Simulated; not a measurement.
Results of a calculation; reference values are marked as such.
Species: Fm XLIII. Configuration: [Kr] 4d10 4f12.

Level of theory: non-relativistic Kohn-Sham, LB94 model potential, spin-polarised, spherical densities, point nucleus; open shells are filled with parallel spins first (spin-orbit coupling, left out, can overturn this in heavy ions); relativity is left out, which matters for an element this heavy (a radial shooting solver on a logarithmic mesh with Libxc functionals).

Energy parts (Ry):
kinetic: 60705.7382
electron-nucleus: -136949.3638
Hartree: 16454.6030
(The LB94 potential has no energy functional, so no total or exchange-correlation energy is given.)

Orbitals (lengths in bohr, moments of r in powers of bohr; r(90%) holds 90 % of the orbital's charge):
| orbital | occ. | eigenvalue (Ry) | r(90%) | <1/r> |
|---|---|---|---|---|
| 1s up | 1 | -8915.225 | 0.0268 | 99.48 |
| 1s down | 1 | -8915.225 | 0.0268 | 99.48 |
| 2s up | 1 | -1668.756 | 0.0963 | 23.69 |
| 2s down | 1 | -1668.768 | 0.0963 | 23.69 |
| 2p up | 3 | -1623.558 | 0.0854 | 23.75 |
| 2p down | 3 | -1623.567 | 0.0854 | 23.75 |
| 3s up | 1 | -515.3476 | 0.225 | 9.432 |
| 3s down | 1 | -515.2480 | 0.225 | 9.435 |
| 3p up | 3 | -492.7655 | 0.218 | 9.408 |
| 3p down | 3 | -492.6847 | 0.218 | 9.410 |
| 3d up | 5 | -450.5405 | 0.194 | 9.368 |
| 3d down | 5 | -450.5017 | 0.194 | 9.370 |
| 4s up | 1 | -212.2431 | 0.453 | 4.435 |
| 4s down | 1 | -211.9856 | 0.453 | 4.432 |
| 4p up | 3 | -201.4307 | 0.453 | 4.377 |
| 4p down | 3 | -201.1693 | 0.454 | 4.374 |
| 4d up | 5 | -181.2973 | 0.450 | 4.264 |
| 4d down | 5 | -181.0269 | 0.450 | 4.261 |
| 4f up | 7 | -153.6272 | 0.429 | 4.094 |
| 4f down | 5 | -153.3600 | 0.429 | 4.094 |

The highest occupied level is 4f down at -2086.6 eV. The spin density at the nucleus is -1.033 e/bohr^3 (1s 0.019, 2s 0.205, 3s -5.547, 4s 4.289). The electron density at the nucleus is 7.23e+05 e/bohr^3. Spin moment in Bohr magnetons: 2.

The run behind this took 0.16 s on one thread (processor not recorded).
